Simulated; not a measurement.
Trend from Ac2+ to Lr2+: ionisation energy by Delta-SCF between NIST ground configurations, and size. All-electron calculation, scalar-relativistic Kohn-Sham, LDA (Slater exchange, Perdew-Wang correlation), spin-polarised, spherical densities, finite nucleus; open shells are filled with parallel spins first (spin-orbit coupling, left out, can overturn this in heavy ions); Fermi nuclear charge, rms radius of each element as measured or else 0.836 A^(1/3) + 0.57 fm. Program: a radial shooting solver on a logarithmic mesh with Libxc functionals.

species  configuration  IE (eV)  NIST (eV)       kind  outermost  <r> outermost (bohr)
Ac2+          [Rn] 7s1   17.930      17.44  semi-emp.         7s                  3.66
Th2+      [Rn] 5f1 6d1   17.988      18.32  semi-emp.         6d                  2.85
Pa2+      [Rn] 5f2 6d1   18.422       18.6  semi-emp.         6d                  2.77
U2+           [Rn] 5f4   20.340       19.8       exp.         6p                  1.85
Np2+          [Rn] 5f5   21.689       19.7  semi-emp.         6p                  1.82
Pu2+          [Rn] 5f6   22.964       21.1  semi-emp.         6p                  1.78
Am2+          [Rn] 5f7   24.178       21.7  semi-emp.         6p                  1.75
Cm2+          [Rn] 5f8   21.799       20.1  semi-emp.         6p                  1.72
Bk2+          [Rn] 5f9   23.121       21.6  semi-emp.         6p                  1.69
Cf2+         [Rn] 5f10   24.375       22.4  semi-emp.         6p                  1.66
Es2+         [Rn] 5f11   25.569       22.7  semi-emp.         6p                  1.63
Fm2+         [Rn] 5f12   26.712       23.2  semi-emp.         6p                  1.60
Md2+         [Rn] 5f13   27.809       24.3  semi-emp.         6p                  1.58
No2+         [Rn] 5f14   28.863       25.8  semi-emp.         6p                  1.55
Lr2+     [Rn] 5f14 7s1   22.345      21.80     theory         7s                  2.96

Reference values: NIST Atomic Spectra Database (exp. = measured, semi-emp. = semi-empirical, theory = theoretical value adopted there). Open shells are spherical and high-spin; term and fine-structure splittings are not resolved. Spin-orbit splitting is averaged out at the scalar-relativistic level.

Time and hardware: 30 timed runs behind this took 0.38 to 0.47 s of wall time each (median 0.43 s), on one thread (processor not recorded).
